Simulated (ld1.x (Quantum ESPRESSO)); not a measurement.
**Which change was made? (Pu, TM)**

Pu (Z = 94), norm-conserving Troullier–Martins (Kleinman–Bylander form), made with ld1.x (Quantum ESPRESSO) 7.5 (PBE, fully relativistic). Core [Xe] 4f14 5d10, reference 5f5 6s2 6p6 6d0 7s0 7p0 (charge +3). Waves: 6p (bound): rc 2.15 bohr; 6d (bound, empty): rc 2.40 bohr; 5f (bound): rc 1.65 bohr; 6s (bound): rc 2.45 bohr. Local part: the s channel. Core correction: none.

Open shells are filled in proportion to 2j + 1 (rel_dist='average').

Cutoffs, loose and tight: the cutoffs (Ry, on a coarse ladder) from which the occupation-weighted sum of valence levels, in a spherical-Bessel basis at the reference potential, stays within 10 and 1 mRy of its value at 400 Ry. They do not see the model core or the augmentation charge, which bear on the density cutoff. Test errors are all-electron minus pseudo excitation energies from the reference, over the configurations 5f6 6s2 6p6 6d0 7s2 7p0; 5f6 6s2 6p6 6d0 7s1 7p0; 5f6 6s2 6p6 6d0 7s0 7p0; 5f6 6s2 6p6 6d0 7s1 7p1; 5f6 6s2 6p6 6d0.5 7s1.5 7p0; 5f5 6s2 6p6 6d0 7s2 7p0; 5f6 6s2 6p6 6d0 7s0 7p2; variants that change the core or the reference have their own tests. The largest error is taken over the tests solved by every variant that gives reliable tests at all, those not shown here included: 5f5 6s2 6p6 6d0 7s2 7p0; 5f6 6s2 6p6 6d0 7s0 7p2; 5f6 6s2 6p6 6d0 7s1 7p0; 5f6 6s2 6p6 6d0 7s1 7p1; 5f6 6s2 6p6 6d0.5 7s1.5 7p0.

The base gives: outcome: generated; cutoff, loose: 100 Ry; cutoff, tight: 120 Ry; bound ghosts: p1/2; largest test error (meV): +6696.

Task: After one change the result is: outcome: generated; cutoff, loose: 120 Ry; cutoff, tight: 140 Ry; bound ghosts: p1/2; largest test error (meV): +6689. Which change was it?
A. wave 5f (bound): rc 1.65 bohr becomes 5f (bound): rc 1.24 bohr
B. wave 5f (bound): rc 1.65 bohr becomes 5f (bound): rc 1.04 bohr
C. wave 5f (bound): rc 1.65 bohr becomes 5f (bound): rc 2.16 bohr
D. wave 5f (bound): rc 1.65 bohr becomes 5f (bound): rc 1.40 bohr

Result: D. The others give: wave 5f (bound): rc 1.65 bohr becomes 5f (bound): rc 2.16 bohr → outcome: generated; cutoff, loose: 80 Ry; cutoff, tight: 90 Ry; bound ghosts: p1/2; largest test error (meV): +6692 | wave 5f (bound): rc 1.65 bohr becomes 5f (bound): rc 1.24 bohr → outcome: generated; cutoff, loose: 140 Ry; cutoff, tight: 160 Ry; bound ghosts: p1/2; largest test error (meV): +6683 | wave 5f (bound): rc 1.65 bohr becomes 5f (bound): rc 1.04 bohr → outcome: generated; cutoff, loose: 180 Ry; cutoff, tight: 200 Ry; bound ghosts: p1/2; largest test error (meV): +6675.

Run times: 5 timed runs behind this took 4.8 to 7.4 s of wall time each (median 4.8 s), on one thread (processor not recorded).
